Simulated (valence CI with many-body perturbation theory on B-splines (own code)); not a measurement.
Values are calculated unless marked as measured or tabulated.
Sensitivity of CI+MBPT for Cm⁸³⁺

Method: relativistic CI+MBPT: three valence electrons over a frozen Dirac-Fock core [Ne], a basis of 6 s, 6 p, 5 d, 3 f, 1 g functions for each j, with the one-electron correlation potential Σ1 (screened to all orders), the two-electron term Σ2, the three-electron term Σ3, Breit, model QED; selected single and double excitations, second order for the rest, scaled by the run's own slope (own B-spline code, finite nucleus).

No measured spectrum was set against this ion. As an estimate, large intervals hold to a few tenths of a per cent, small ones and those within an open d or f shell to about a per cent.

The reference run has the lowest level (3s^2 3p1/2) J=1/2 and an ionisation energy of 12946.4 eV. Its largest variational space holds 2880 state functions.

Levels are named by their leading jj configuration (3d3/2^4 stands for four electrons in 3d with j = 3/2), which in mixed levels can hold well under half, so a name can repeat and another be missing. Letters in brackets count levels of one name in rising energy.

Reference levels: (3s 3p1/2^2) J=1/2 2111920, (3s^2 3p3/2) J=3/2 10579500, (3s 3p1/2 3p3/2) J=3/2 [a] 12323600, (3s 3p1/2 3p3/2) J=5/2 12537500, (3s 3p1/2 3p3/2) J=3/2 [b] 12716700, (3s 3p1/2 3p3/2) J=1/2 12879700, (3s^2 3d3/2) J=3/2 13273600, (3s 3p1/2 3d3/2) J=3/2 [a] 14663200, (3p1/2^2 3p3/2) J=3/2 14878300, (3s 3p1/2 3d3/2) J=5/2 14898300, (3s 3p1/2 3d3/2) J=1/2 15220400, (3s^2 3d5/2) J=5/2 15305000 cm⁻¹.

**Question.** Rank these changes by the mean size of the shift of these levels, smallest first.
A. screening of Σ1 on → off
B. scale of Σ1 1 → 0.9
C. Breit term on → off; QED terms on → off

**Answer.** A (15 cm⁻¹), B (180 cm⁻¹), C (130000 cm⁻¹).

Timing: 4 timed runs behind this took 7.4 to 8.2 s of wall time each, on one thread of Arm Neoverse V1. The hosts were shared, so the times are rough.
